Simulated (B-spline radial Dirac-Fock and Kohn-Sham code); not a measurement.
# Neutral nobelium: differential elastic cross section for electrons at 366 eV

Level of theory: relativistic (Dirac) partial waves in the static field of the Dirac-Fock atom with Furness-McCarthy exchange, without polarisation or absorption potentials; an atomic code on a B-spline grid.

Input of the calculation (task.json; shells as n, l, electrons):

```json
{"items": [{
  "Z": 102,
  "q": 0,
  "cfg": [[1, 0, 2], [2, 0, 2], [2, 1, 6], [3, 0, 2], [3, 1, 6], [3, 2, 10], [4, 0, 2], [4, 1, 6], [4, 2, 10], [4, 3, 14], [5, 0, 2], [5, 1, 6], [5, 2, 10], [5, 3, 14], [6, 0, 2], [6, 1, 6], [7, 0, 2]],
  "A": 259,
  "rrms": 5.8989,
  "do": "elastic",
  "energies": [[366.0, 0]],
  "theta": [0, 0.5, 1, 2, 4, 8, 12, 16, 24, 32, 45, 60, 75, 90, 105, 120, 135, 150, 165, 180]
}]}
```

Launch: `python xray2_run.py task.json out`

| θ (°) | dσ/dΩ (a₀²/sr) | Sherman function |
| --- | --- | --- |
| 0 | 142 | 0.000 |
| 0.5 | 142 | 0.000 |
| 1 | 139 | -0.001 |
| 2 | 128 | -0.001 |
| 4 | 95.3 | -0.003 |
| 8 | 34.6 | -0.010 |
| 12 | 10.6 | -0.022 |
| 16 | 4.66 | -0.013 |
| 24 | 3.73 | 0.062 |
| 32 | 2.59 | 0.117 |
| 45 | 0.0691 | 0.403 |
| 60 | 1.06 | -0.143 |
| 75 | 0.622 | -0.031 |
| 90 | 0.0409 | 0.411 |
| 105 | 0.251 | -0.165 |
| 120 | 0.0992 | -0.398 |
| 135 | 0.322 | -0.006 |
| 150 | 0.0282 | 0.161 |
| 165 | 0.586 | -0.013 |
| 180 | 1.56 | 0.000 |

The total elastic cross section is 13.9 a₀², the first transport cross section 4.01 a₀² and the second, weighted with (3/2) sin²θ, 5.48 a₀². The mean deflection is ⟨1 − cos θ⟩ = 0.289, and 9.5 % of the collisions scatter beyond 90°.

On this grid of angles the cross section has minima near 45°, 90°, 120°, 150°, from interference among the few low partial waves with large phase shifts.

Values without a named source are computed, but for edge energies of neutral atoms, which are taken from tables.
